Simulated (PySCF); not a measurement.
Job file and geometry (Å, from GFN2-xTB) of an NMR shielding run on `[AsH2]C1CC1`, C$_{3}$H$_{7}$As, GIAO PBE0/pcSseg-1 NMR shielding, non-relativistic, gas phase in PySCF 2.14.0, density-fitted response routines; density fitting, a coarse starting grid and PySCF grid level 2 are the driver's defaults:

```
$ OMP_NUM_THREADS=1 python probes_run.py task.json out

{"job": {"kind": "nmr", "xc": "PBE0", "basis": "pcSseg-1"}, "charge": 0, "multiplicity": 1}
As     1.872624     0.475074     0.710523
C      0.002270    -0.125415     0.687637
C     -0.649456    -0.648436    -0.555837
C     -1.044491     0.688209    -0.015188
H      1.877417     0.849692    -0.744852
H      2.427672    -0.874443     0.336726
H     -0.309492    -0.584746     1.622425
H     -1.354266    -1.463529    -0.471079
H     -0.070485    -0.671456    -1.469931
H     -2.020136     0.792095     0.437924
H     -0.726233     1.565625    -0.564311
```

**Question.** Write the output of this run.

**Answer.** 
```
coarse grid: 40176 points
cycle   1  E = -2353.6553564697  dE = -4.292e-01  |g| = 7.173e-01  |ddm| = 2.964e+00
cycle   2  E = -2353.6461193138  dE =  9.237e-03  |g| = 5.841e-01  |ddm| = 6.249e-01
cycle   3  E = -2353.6863824477  dE = -4.026e-02  |g| = 1.322e-01  |ddm| = 4.858e-01
cycle   4  E = -2353.6902979029  dE = -3.915e-03  |g| = 3.348e-02  |ddm| = 1.508e-01
cycle   5  E = -2353.6905447979  dE = -2.469e-04  |g| = 7.021e-03  |ddm| = 3.011e-02
cycle   6  E = -2353.6905567764  dE = -1.198e-05  |g| = 1.386e-03  |ddm| = 8.573e-03
cycle   7  E = -2353.6905572515  dE = -4.751e-07  |g| = 3.812e-04  |ddm| = 1.535e-03
final grid: 84304 points
cycle   8  E = -2353.6905469250  dE = -1.959e-08  |g| = 4.467e-04  |ddm| = 1.360e-03
cycle   9  E = -2353.6905469140  dE =  1.100e-08  |g| = 5.353e-04  |ddm| = 8.371e-04
cycle  10  E = -2353.6905469571  dE = -4.306e-08  |g| = 3.853e-05  |ddm| = 4.076e-04
cycle  11  E = -2353.6905469574  dE = -3.529e-10  |g| = 8.464e-06  |ddm| = 4.599e-05
converged SCF energy = -2353.6905469574

GIAO shielding tensors (ppm)
atom      isotropic    diamagn.    paramagn.     s11        s22        s33       span
  0 As    1602.773    2873.685   -1270.912   1344.883   1536.287   1927.148    582.265
  1 C      184.154     251.288     -67.134    160.892    168.059    223.511     62.618
  2 C      173.880     250.266     -76.386    133.357    174.998    213.284     79.927
  3 C      179.002     250.974     -71.972    146.671    176.000    214.337     67.666
  4 H       29.584      29.325       0.259     22.271     26.989     39.494     17.223
  5 H       27.936      28.713      -0.776     20.715     24.407     38.687     17.972
  6 H       31.357      31.175       0.182     23.457     28.166     42.447     18.989
  7 H       30.745      30.534       0.211     24.743     26.343     41.148     16.405
  8 H       31.362      31.371      -0.009     24.872     29.838     39.377     14.505
  9 H       30.948      30.412       0.536     24.911     26.365     41.569     16.658
 10 H       31.411      31.151       0.260     24.981     29.670     39.582     14.600
```

Relativistic effects, spin–orbit coupling among them, are left out; they matter for As and for the light atoms bonded to it.

Size and cost of the density-fitted run: 127 basis functions, 19 s wall time on 1 thread of an Arm Neoverse N1, shared host; peak memory 0.63 GiB.
